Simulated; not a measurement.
Species: a nucleus of charge 101.4 with 99 electrons. Configuration: [Rn] 5f13.

Method: scalar-relativistic Kohn-Sham, SCAN, spin-polarised, spherical densities, finite nucleus; open shells are filled with parallel spins first (spin-orbit coupling, left out, can overturn this in heavy ions); meta-GGA in the generalised Kohn-Sham scheme; Fermi nuclear charge, rms radius 5.89 fm (estimated from 0.836 A^(1/3) + 0.57 fm); computed with a radial shooting solver on a logarithmic mesh with Libxc functionals.

Energy parts (eV):
| part | energy |
|---|---|
| total | -979170.74 |
| kinetic | 1205937.85 |
| electron-nucleus | -2527159.31 |
| Hartree | 357451.48 |
| exchange-correlation | -15400.75 |

Orbitals (lengths in bohr, moments of r in powers of bohr):
[
 {"orbital": "1s up", "occ.": "1", "eigenvalue (eV)": "-147862.8", "<r>": "0.01173", "<r^4>": "1.145e-07"},
 {"orbital": "1s down", "occ.": "1", "eigenvalue (eV)": "-147862.8", "<r>": "0.01173", "<r^4>": "1.145e-07"},
 {"orbital": "2s up", "occ.": "1", "eigenvalue (eV)": "-28794.92", "<r>": "0.04916", "<r^4>": "0.00001485"},
 {"orbital": "2s down", "occ.": "1", "eigenvalue (eV)": "-28794.91", "<r>": "0.04916", "<r^4>": "0.00001485"},
 {"orbital": "2p up", "occ.": "3", "eigenvalue (eV)": "-22989.30", "<r>": "0.04726", "<r^4>": "0.00001517"},
 {"orbital": "2p down", "occ.": "3", "eigenvalue (eV)": "-22989.29", "<r>": "0.04726", "<r^4>": "0.00001517"},
 {"orbital": "3s up", "occ.": "1", "eigenvalue (eV)": "-7520.260", "<r>": "0.1272", "<r^4>": "0.0005220"},
 {"orbital": "3s down", "occ.": "1", "eigenvalue (eV)": "-7520.132", "<r>": "0.1272", "<r^4>": "0.0005220"},
 {"orbital": "3p up", "occ.": "3", "eigenvalue (eV)": "-5938.919", "<r>": "0.1338", "<r^4>": "0.0006794"},
 {"orbital": "3p down", "occ.": "3", "eigenvalue (eV)": "-5938.767", "<r>": "0.1338", "<r^4>": "0.0006794"},
 {"orbital": "3d up", "occ.": "5", "eigenvalue (eV)": "-4765.579", "<r>": "0.1226", "<r^4>": "0.0005348"},
 {"orbital": "3d down", "occ.": "5", "eigenvalue (eV)": "-4765.438", "<r>": "0.1226", "<r^4>": "0.0005348"},
 {"orbital": "4s up", "occ.": "1", "eigenvalue (eV)": "-2042.652", "<r>": "0.2728", "<r^4>": "0.01005"},
 {"orbital": "4s down", "occ.": "1", "eigenvalue (eV)": "-2042.545", "<r>": "0.2728", "<r^4>": "0.01005"},
 {"orbital": "4p up", "occ.": "3", "eigenvalue (eV)": "-1527.075", "<r>": "0.2982", "<r^4>": "0.01476"},
 {"orbital": "4p down", "occ.": "3", "eigenvalue (eV)": "-1526.985", "<r>": "0.2982", "<r^4>": "0.01476"},
 {"orbital": "4d up", "occ.": "5", "eigenvalue (eV)": "-1077.768", "<r>": "0.3082", "<r^4>": "0.01815"},
 {"orbital": "4d down", "occ.": "5", "eigenvalue (eV)": "-1077.656", "<r>": "0.3082", "<r^4>": "0.01814"},
 {"orbital": "4f up", "occ.": "7", "eigenvalue (eV)": "-628.8717", "<r>": "0.2976", "<r^4>": "0.01818"},
 {"orbital": "4f down", "occ.": "7", "eigenvalue (eV)": "-628.6887", "<r>": "0.2976", "<r^4>": "0.01817"},
 {"orbital": "5s up", "occ.": "1", "eigenvalue (eV)": "-487.9972", "<r>": "0.5528", "<r^4>": "0.1620"},
 {"orbital": "5s down", "occ.": "1", "eigenvalue (eV)": "-487.3850", "<r>": "0.5525", "<r^4>": "0.1618"},
 {"orbital": "5p up", "occ.": "3", "eigenvalue (eV)": "-322.7185", "<r>": "0.6270", "<r^4>": "0.2752"},
 {"orbital": "5p down", "occ.": "3", "eigenvalue (eV)": "-321.9327", "<r>": "0.6268", "<r^4>": "0.2750"},
 {"orbital": "5d up", "occ.": "5", "eigenvalue (eV)": "-167.4856", "<r>": "0.7217", "<r^4>": "0.5239"},
 {"orbital": "5d down", "occ.": "5", "eigenvalue (eV)": "-166.6589", "<r>": "0.7219", "<r^4>": "0.5250"},
 {"orbital": "5f up", "occ.": "7", "eigenvalue (eV)": "-27.0429", "<r>": "1.042", "<r^4>": "3.724"},
 {"orbital": "5f down", "occ.": "6", "eigenvalue (eV)": "-26.3917", "<r>": "1.047", "<r^4>": "3.850"},
 {"orbital": "6s up", "occ.": "1", "eigenvalue (eV)": "-83.2134", "<r>": "1.223", "<r^4>": "4.041"},
 {"orbital": "6s down", "occ.": "1", "eigenvalue (eV)": "-82.8484", "<r>": "1.223", "<r^4>": "4.052"},
 {"orbital": "6p up", "occ.": "3", "eigenvalue (eV)": "-46.2117", "<r>": "1.552", "<r^4>": "10.96"},
 {"orbital": "6p down", "occ.": "3", "eigenvalue (eV)": "-45.9049", "<r>": "1.554", "<r^4>": "11.05"}
]

The highest occupied level is 5f down at -26.392 eV. The electron density at the nucleus is 1.55e+07 e/bohr^3 (large components only). The density falls to 0.001 e/bohr^3 at r = 3.36 bohr.

The run behind this needed 0.39 s of wall time on one thread (processor not recorded).
